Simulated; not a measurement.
Problem. Sg V, 102 electrons, occupied as [Rn] 5f14 6d1 7p1 (not the ground configuration). All-electron calculation, Dirac Kohn-Sham, exchange-only LDA, spin-unpolarised, spherical densities, finite nucleus; open shells are shared between the two j in proportion to 2j + 1; Fermi nuclear charge, rms radius 5.97 fm (estimated from 0.836 A^(1/3) + 0.57 fm). Program: a radial shooting solver on a logarithmic mesh with Libxc functionals. Some entries of the table are withheld. Estimate them.

| orbital | occ. | eigenvalue (eV) | r(max) (bohr) |
|---|---|---|---|
| 1s1/2 | 2 | -165041.2 | 0.006087 |
| 2s1/2 | 2 | -32692.48 | 0.03847 |
| 2p1/2 | 2 | -31771.04 | 0.02597 |
| 2p3/2 | 4 | -23809.00 | 0.03694 |
| 3s1/2 | 2 | -8645.008 | (1) |
| 3p1/2 | 2 | -8202.476 | 0.1005 |
| 3p3/2 | 4 | -6302.069 | 0.1219 |
| 3d3/2 | 4 | -5604.643 | 0.09253 |
| 3d5/2 | 6 | -5257.889 | 0.09793 |
| 4s1/2 | 2 | -2413.953 | 0.2433 |
| 4p1/2 | 2 | -2202.081 | 0.2377 |
| 4p3/2 | 4 | -1672.726 | 0.2776 |
| 4d3/2 | 4 | -1339.710 | 0.2637 |
| 4d5/2 | 6 | -1249.459 | 0.2743 |
| 4f5/2 | 6 | -810.5786 | 0.2261 |
| 4f7/2 | 8 | -784.6747 | 0.2306 |
| 5s1/2 | 2 | -618.0192 | (2) |
| 5p1/2 | 2 | -526.5303 | 0.4954 |
| 5p3/2 | 4 | -381.3566 | 0.5727 |
| 5d3/2 | 4 | -247.6526 | 0.5984 |
| 5d5/2 | 6 | -226.5739 | 0.6215 |
| 6s1/2 | 2 | -133.0212 | 1.000 |
| 6p1/2 | 2 | (3) | 1.065 |
| 6p3/2 | 4 | (4) | 1.267 |
| 5f5/2 | 6 | -74.3670 | 0.6979 |
| 5f7/2 | 8 | -70.6304 | 0.7126 |
| 6d3/2 | 0.4 | -43.2602 | 1.565 |
| 6d5/2 | 0.6 | -41.0311 | 1.642 |
| 7s1/2 | 0 | -40.6513 | 2.242 |
| 7p1/2 | 0.333333 | -32.9257 | 2.519 |
| 7p3/2 | 0.666667 | -28.0777 | 2.950 |
| 7d3/2 | 0 | -18.9442 | 3.862 |
| 7d5/2 | 0 | -18.3893 | 3.990 |
| 6f5/2 | 0 | -18.0634 | (5) |
| 6f7/2 | 0 | -17.9104 | (6) |

Solution. 
(1) 3s1/2 r(max) (bohr): 0.1099
(2) 5s1/2 r(max) (bohr): 0.4887
(3) 6p1/2 eigenvalue (eV): -103.0933
(4) 6p3/2 eigenvalue (eV): -76.9931
(5) 6f5/2 r(max) (bohr): 3.006
(6) 6f7/2 r(max) (bohr): 3.051

Time and hardware: the run behind this took 5.8 s on one thread (processor not recorded).
